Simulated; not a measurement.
Someone meant to run HF/def2-SV(P) on CH$_{3}$ClGa, charge +1, singlet, at a GFN2-xTB geometry (such geometries of metal compounds can be far from the true shape).

Here is a job for the program.
Input:
```yaml
crystal:
  atoms:
    - {symbol: Ga, position_ang: [-0.02949605, 0.21092034, -0.17180108]}
    - {symbol: C, position_ang: [-0.25182895, 1.80077869, -1.46678940]}
    - {symbol: H, position_ang: [-1.09263920, 2.40726386, -1.11189005]}
    - {symbol: H, position_ang: [-0.45232670, 1.39490913, -2.46469233]}
    - {symbol: H, position_ang: [0.68104669, 2.37554123, -1.45535510]}
    - {symbol: Cl, position_ang: [0.19348649, -1.38358335, 1.12697102]}
basis:
  gaussian:
    orbitals: def2-SV_P_.json
hamiltonian:
  xc: hf
total_charge: 1
```
The basis file holds def2-SV(P) in the JSON format of the Basis Set Exchange.

It wrote (shortened):

```
Error: YAML parse error: error: line 2 column 3: crystal: missing field `lattice` (a structure is typed as `lattice` and `atoms`, a molecule's as `atoms` in Å alone, or read from a run's directory, `checkpoint`)
 --> <input>:2:3
  |
1 | crystal:
2 |   atoms:
  |   ^ crystal: missing field `lattice` (a structure is typed as `lattice` and `atoms`, a molecule's as `atoms` in Å alone, or read from a run's directory, `checkpoint`)
3 |     - {symbol: Ga, position_ang: [-0.02949605, 0.21092034, -0.17180…
4 |     - {symbol: C, position_ang: [-0.25182895, 1.80077869, -1.466789…
  |
```

### Question
What went wrong, and how is it mended?

### Answer
periodic was left out. The program stops before any SCF cycle: `Error: YAML parse error: error: line 2 column 3: crystal: missing field 'lattice' (a structure is typed as 'lattice' and 'atoms', a molecule's as 'atoms' in Å alone, or read from a run's directory, 'checkpoint')`. Mend: periodic: [false, false, false].
```diff
 crystal:
+  periodic: [false, false, false]
   atoms:
```
The mended run converges to -2421.72557 Eh.
